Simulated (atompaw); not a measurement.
**LDA (PW92) PAW (atompaw) dataset for Se (Z = 34), scalar-relativistic all-electron reference.**

Input for atompaw 4.2.0.5:

```
Se 34
LDA-PW scalarrelativistic loggrid 1500 logderivrange -3 5 201
4 4 3 0 0 0
4 1 4
0 0 0
c
c
c
v
c
c
v
c
1
1.35 1.30 1.30 1.00
y
1.15
n
y
1
n
custom rrkj gramschmidtortho besselshape
2 -0.5 vpsmatchnc
1.35
1.35
1.35
1.35
PWSCFOUT
UPFDX 0.0125d0 UPFXMIN -7.d0 UPFZMESH 34.d0
END
```

Command:

```bash
atompaw < Se.input > Se.log
```

The program printed (summary file):

```
Completed calculations for Se (AE)

 Exchange-correlation type: LDA, Perdew-Wang correlation

 Radial integration grid is logarithmic
 r0 =   2.4881001E-04 h =   8.4595402E-03   n =      1500 rmax =   8.0000000E+01

 Scalar relativistic calculation

 AEatom converged in  36 iterations
   nz     =  34.00
   delta  =       3.541021945249E-17

 All Electron Orbital energies:
  n  l      occupancy      energy
  1  0      2.0000000E+00 -9.1753232E+02
  2  0      2.0000000E+00 -1.1794370E+02
  3  0      2.0000000E+00 -1.5630589E+01
  4  0      2.0000000E+00 -1.2849912E+00
  2  1      6.0000000E+00 -1.0384749E+02
  3  1      6.0000000E+00 -1.1223424E+01
  4  1      4.0000000E+00 -4.8916238E-01
  3  2      1.0000000E+01 -3.9239043E+00

 Total energy
   Total                    :    -4853.57871775206240

 ---
 Completed calculations for Se (SC)

 Exchange-correlation type: LDA, Perdew-Wang correlation

 Radial integration grid is logarithmic
 r0 =   2.4881001E-04 h =   8.4595402E-03   n =      1500 rmax =   8.0000000E+01

 Scalar relativistic calculation

 SCatom converged in   1 iterations
   nz     =  34.00
   delta  =       2.520272941206E-18

 Valence Electron Orbital energies:
  n  l      occupancy      energy
   4  0      2.0000000E+00 -1.2849912E+00
   4  1      4.0000000E+00 -4.8916238E-01

 Total energy
   Total                    :    -4853.57871775313652
   Valence                  :     -182.59081946706027

 PAW parameters:
       lmax =            1
         rc =    1.3557405981982429
        irc =         1018
   rc_shape =    1.3106240461117815
    rc_vloc =    1.3106240461117815
    rc_core =    1.0082344427254539
   Vloc: VPS match (norm-conservation) with l= 2;e=  -5.0000E-01
   Projector type: RRKJ pseudization + Gram-Schmidt ortho.
   Bessel compensation charge shape zeroed at   1.3106E+00

 Number of basis functions     4
 No.   n  nodes  l      Energy         Cp coeff         Occ
  1    4    3    0   -0.1284991E+01  0.1000000E+01  0.2000000E+01
  2  999    4    0    0.1150000E+01  0.1854695E-02  0.0000000E+00
  3    4    2    1   -0.4891624E+00  0.1000000E+01  0.4000000E+01
  4  999    3    1    0.1000000E+01  0.2742562E-02  0.0000000E+00

 Eigenvalues of overlap operator (in the basis of projectors):
    1        1.45391844E+00
    2        1.33579172E+01
    3        1.79698313E+02
    4        1.14797650E+03

 Orbital leakage outside PAW augmentation regions
   orb  is_core?  %out_of_sphere
   1 0    T           0.00
   2 0    T           0.00
   3 0    T           0.35
   4 0    F          73.79
   2 1    T           0.00
   3 1    T           0.72
   4 1    F          86.93
   3 2    T           3.17

 Summary of PAW energies
   Total valence energy     :   -182.59079235645049
   Smooth energy            :     44.45905658554607
   One center               :   -227.04984894199657
   Smooth kinetic           :      6.11387654327144
   Vloc energy              :     12.79657270823869
   Smooth exch-corr         :    -22.78386809579905
   One-center xc            :   -146.37415895816082
```

Note: ghost states, extra bound levels that the all-electron valence spectrum of the same l lacks: s at -2596.3 eV, p at -900.2 eV, s at -427.4 eV, p at -33.8 eV. A true bound ghost makes a file unfit for plane-wave use.

The run took about 5.2 s on one core of a shared server CPU.
